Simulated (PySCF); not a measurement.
CaCl2. Atoms are numbered in the order given.

```xyz
3

Ca     0.0000     0.0000     0.0000
Cl     0.0000     0.0000    -2.4604
Cl     0.0000     0.0000     2.4604
```
Charge 0, spin multiplicity 1.

Geometry: r2SCAN-D4/def2-TZVP. The isomer is the one that the SMILES or the coordinates give; other isomers of the formula were not compared.

All values below come from ωB97X/def2-TZVPD in PySCF.

Mulliken values depend strongly on the basis, most of all with diffuse functions as here. Atomic charges (e):

```csv
atom,meta-Löwdin,Mulliken,IAO
Ca1,1.68,1.43,1.82
Cl2,-0.84,-0.71,-0.91
Cl3,-0.84,-0.71,-0.91
```
